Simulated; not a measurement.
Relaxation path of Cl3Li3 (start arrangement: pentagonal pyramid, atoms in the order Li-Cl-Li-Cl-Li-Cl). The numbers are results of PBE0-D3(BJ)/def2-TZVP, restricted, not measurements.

```xyz
6

Li     2.0229     0.0000    -0.2101
Cl     0.6251     1.9239    -0.2101
Li    -1.6365     1.1890    -0.2101
Cl    -1.6365    -1.1890    -0.2101
Li     0.6251    -1.9239    -0.2101
Cl     0.0000     0.0000     1.0503
```
Charge 0, spin multiplicity 1.

Energy above the end point at the optimiser's evaluations (trial steps that it rejected included):

(evaluation, kcal/mol): (1, 169.75); (2, 100.93); (3, 64.38); (5, 21.20); (6, 11.52); (7, 6.50); (8, 4.56); (9, 3.12); (10, 1.76); (12, 0.05); (13, 0.00); (14, 0.00)

Distances along the way (Å):

| evaluation | Li1–Li5 | Cl2–Cl6 | Li3–Cl6 | Cl4–Cl6 |
|---|---|---|---|---|
| 1 | 2.38 | 2.38 | 2.38 | 2.38 |
| 3 | 2.61 | 2.88 | 2.61 | 2.88 |
| 6 | 3.12 | 3.49 | 2.82 | 3.49 |
| 8 | 3.47 | 3.76 | 3.20 | 3.76 |
| 11 | 3.42 | 4.03 | 4.06 | 4.03 |
| 14 | 3.32 | 4.09 | 4.28 | 4.09 |

Outcome: the atoms rearrange to a network that is planar, 6 bonds (3 Cl with 2 neighbours, 3 Li with 2 neighbours); minimum (D3h).
